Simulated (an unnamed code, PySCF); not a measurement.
Pulling on the O4–H5 bond in GaH5O2 (SMILES O.[OH][GaH2]) (multiplicity 1 held, fragments rigid). Energies count from the point at 0.961 Å.
Geometry at that point (charge 0, multiplicity 1):
```xyz
8

Ga     0.468    -0.260    -0.164
H      0.858    -1.557     0.621
H      1.422     0.769    -0.858
O     -1.265    -0.207    -0.820
H     -1.732    -1.046    -0.785
O     -0.441     1.072     1.325
H     -1.266     0.982     0.804
H     -0.162     1.994     1.264
```

R- and RO- levels are restricted; in cc, def2 and unpolarised 6-31G sets they are followed outwards from rest. U- levels take the lowest unrestricted solution at each point, which mixes spins at long bonds. Curves can end on different states.

Correlated levels freeze the cores. Filled d and f shells under p-block atoms count as core. Rows in 3-21G carry no dispersion term and start afresh at each structure; the Pople sets are all-electron and without relativity.

Codes used: the unnamed code with Gaussian orbitals; PySCF for 3-21G rows.

Q: One of these levels gives 137.16 kcal/mol for the energy at R = 3.075 Å. Which one is it?
(A) U-r2SCAN/cc-pVTZ
(B) R-HF/3-21G
(C) R-r2SCAN/cc-pVTZ
(D) R-SCS-MP2/cc-pVTZ

A: D, R-SCS-MP2/cc-pVTZ. The others give 213.33 (R-HF/3-21G), 158.94 (R-r2SCAN/cc-pVTZ), 116.11 (U-r2SCAN/cc-pVTZ)

Doubts at one or more of the structures used: a restricted determinant that unrestricted orbitals would lower (R-HF/3-21G, R-r2SCAN/cc-pVTZ, R-SCS-MP2/cc-pVTZ); a spin-contaminated determinant (U-r2SCAN/cc-pVTZ).
